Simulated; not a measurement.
The numbers below are computed, except where a source is named.
Correlation energies from several functionals, in hartree. Species: P3+ [Ne] 3s2; K4+ [Ne] 3s2 3p3; Rn [Rn]; Ar3+ [Ne] 3s2 3p3. Code: a radial shooting solver on a logarithmic mesh with Libxc functionals. Model: non-relativistic Kohn-Sham, exchange-only LDA, spin-polarised, spherical densities, point nucleus. Every spin shell is full or empty, so the densities are truly spherical. Functionals are evaluated on that one density, not self-consistently.

| functional | P3+ | K4+ | Rn | Ar3+ |
|---|---|---|---|---|
| PW92 | -0.99945 | -1.2608 | -8.9884 | -1.2290 |
| PZ | -0.99741 | -1.2539 | -8.9989 | -1.2224 |
| Wigner | -0.62887 | -0.71597 | -4.6449 | -0.71116 |
| Chachiyo | -0.98226 | -1.2363 | -8.8918 | -1.2047 |
| PBE | -0.44034 | -0.57199 | -5.3191 | -0.56306 |
| PBEsol | -0.52334 | -0.67401 | -5.9489 | -0.66288 |
| LYP | -0.51011 | -0.63277 | -4.6673 | -0.62027 |
| P86 | -0.50636 | -0.65803 | -5.9786 | -0.64448 |
| AM05 | -0.90028 | -1.1441 | -8.4778 | -1.1147 |
| OP (B88) | -0.49123 | -0.60513 | -4.5770 | -0.59312 |
| TPSS | -0.44512 | -0.57838 | -5.3168 | -0.56931 |
| revTPSS | -0.45694 | -0.59139 | -5.3626 | -0.58274 |
| SCAN | -0.44701 | -0.57391 | -5.3452 | -0.56399 |
| B95 | -0.53599 | -0.69677 | -6.6031 | -0.67622 |
| Tao-Mo | -0.40090 | -0.52637 | -5.2000 | -0.51721 |

Timing: 4 timed runs behind this needed 0.17 to 0.44 s of wall time each, on one thread (processor not recorded).
